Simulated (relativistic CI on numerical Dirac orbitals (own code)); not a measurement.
**One change at a time: Cn89+**

Base calculation: Dirac-Coulomb-Breit CI, KLI orbitals optimised for each configuration, QED by a radiative potential, unscaled Slater integrals.

Configuration list (outside the closed core [Ne]): 3s2 3p6 3d5, 3s2 3p5 3d6, 3s2 3p4 3d7, 3s 3p6 3d6, 3p6 3d7, 3s 3p5 3d7, 3s2 3p6 3d4 4s, 3s2 3p6 3d4 4p, 3s2 3p4 3d6 4s, 3s2 3p6 3d4 4d, 3s2 3p5 3d5 4s, 3s2 3p6 3d4 4f, 3s2 3p6 3d3 4s2, 3s2 3p4 3d6 4p, 3s2 3p5 3d5 4p, 3s2 3p6 3d3 4s 4p, 3s 3p5 3d6 4s, 3s2 3p6 3d3 4s 4d, 3s2 3p6 3d4 5s, 3s2 3p6 3d3 4p2, 3s2 3p5 3d4 4s2, 3s 3p6 3d5 4s, 3s2 3p6 3d4 5d, 3s2 3p6 3d4 5g, 3s2 3p6 3d3 4d2, 3p6 3d5 4s2. Levels of other configurations are missing.

The lowest level and the first level of each name with at least 55 % of one term (blank where a level has no safe partner in the second run):

| Level | Base (eV) | Shift (eV) |
| --- | --- | --- |
| 3s2 3p6 3d5 2D_5/2 | 0.00 | 0.00 |
| 3s2 3p6 3d5 2D_3/2 | 556.45 | -0.95 |
| 3s2 3p6 3d5 4G_9/2 | 982.84 | -1.92 |
| 3s2 3p6 3d5 2I_13/2 | 982.96 | -1.92 |
| 3s2 3p6 3d5 4D_1/2 | 997.40 | -1.91 |
| 3s2 3p6 3d5 4F_5/2 | 1016.49 | -1.91 |
| 3s2 3p6 3d5 2P_3/2 | 1070.01 | -1.90 |
| 3s2 3p5 3d6 4H°_13/2 | 1520.83 | +4.12 |
| 3s2 3p5 3d6 4I°_15/2 | 1531.35 | +4.13 |

At this charge energies of transitions that change n are usually good to better than 1 %, and those within a shell (Δn = 0) to a few per cent.

(1) One thing was changed in a second run, which moved the levels as shown. Which?
A. P86 correlation estimate
B. Breit term removed
C. configuration mixing switched off
D. QED terms removed
E. only the first configuration

Results:

(1) D. QED terms removed. QED shifts follow the density of s (and p1/2) electrons at the nucleus, so configurations move by their count of such electrons; where none moves, the smaller shifts of p3/2 electrons and of j = l + 1/2 against j = l − 1/2 set the pattern.

LS names give the leading component of a level, which can be under half, so a name can repeat, a term be missing and a line seem to break the LS rules.

Of two timed runs behind this, the shorter took 17 s of wall time and the longer 19 s, on one thread (processor not recorded).
